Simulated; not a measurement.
Saddle point of C₂H₈BNO, closed shell (C₂H₈BNO ([CH3][NH][B]([CH3])[OH]) → CH₃BO ([CH3][B][O]) + CH₅N ([CH3][NH2]) (still joined by a long B–N bond); bonds formed: N2–H5; bonds broken: O4–H5; bonds weakened to dative contacts: B1–N2), PBE0-D4/def2-TZVP structure:

```xyz
13
angstrom
B -0.6082 0.6839 0.3820
N 0.9174 0.4470 0.0242
C 1.4680 -0.9022 0.0522
O -0.4786 1.3881 1.4757
H 0.7471 1.1139 1.0733
C -1.8090 0.1277 -0.4485
H 1.2569 0.9732 -0.7735
H 2.5596 -0.8796 0.0619
H 1.1371 -1.4949 -0.8058
H 1.1320 -1.4028 0.9623
H -1.8097 0.5343 -1.4657
H -1.7480 -0.9609 -0.5552
H -2.7646 0.3722 0.0171
```

Energies are electronic, without zero-point energy. Barriers and step energies count from the start structure reached by relaxing down the imaginary mode; all methods use the PBE0-D4 structures, on which another method's saddle can fall below an end. Computed with an electronic-structure code (basis: def2-TZVPP, with def2-QZVPP for the basis limit); correlated methods freeze the cores. B3LYP uses VWN-RPA correlation. Extrapolation: Hartree–Fock as exp(−7.88 √X), correlation as X^−2.97.

| method | barrier (kcal/mol) | step energy (kcal/mol) |
| --- | --- | --- |
| SPW92 | 37.83 | 29.14 |
| PBE-D4 | 39.31 | 25.93 |
| BLYP-D4 | 41.42 | 24.66 |
| r2SCAN-D4 | 43.07 | 27.82 |
| B97M-V | ? | 28.62 |
| PBE0-D4 | ? | 28.96 |
| B3LYP-D4 | 45.04 | 27.47 |
| r2SCAN0-D4 | 46.23 | 30.00 |
| BHLYP-D4 | 50.45 | 30.69 |
| CAM-B3LYP-D4 | ? | 28.93 |
| wB97X-V | 45.67 | 28.63 |
| wB97M-V | 45.35 | 28.31 |
| B2PLYP | 44.84 | 27.21 |
| PBE-QIDH | 45.78 | 29.60 |
| RPA on PBE | 43.93 | 26.27 |
| HF | 58.33 | 33.14 |
| MP2 | 43.57 | 26.96 |
| CCSD | 47.83 | 28.83 |
| CCSD(T) | 45.32 | 27.52 |

(1) Fill in the withheld barriers. (An estimate is asked for; the value comes from the calculation.)

No T1 diagnostic of these runs exceeds 0.015.

## Answers

(1) Computed: PBE0-D4 43.95; B97M-V 46.74; CAM-B3LYP-D4 46.06 kcal/mol. Each is the energy of the saddle less that of the start structure, by the same method.

For comparison, the barrier by CCSD(T) at an estimated basis limit (MP2 extrapolated from triple and quadruple zeta, plus CCSD(T) − MP2 in triple zeta) is 45.82 kcal/mol.

Labels in which every atom is bracketed show which atoms are joined, not bond orders.

For scale, one of the runs: CCSD(T)/def2-TZVPP, 267 basis functions, launched by `dft run in.yaml --threads 8 --pin off --events-out ev --progress --plain --max-ram 19148MiB`. Hardware: 8 CPU threads of an Arm Neoverse V1, shared host. Wall time 100 s; peak host memory 7.2 GiB.
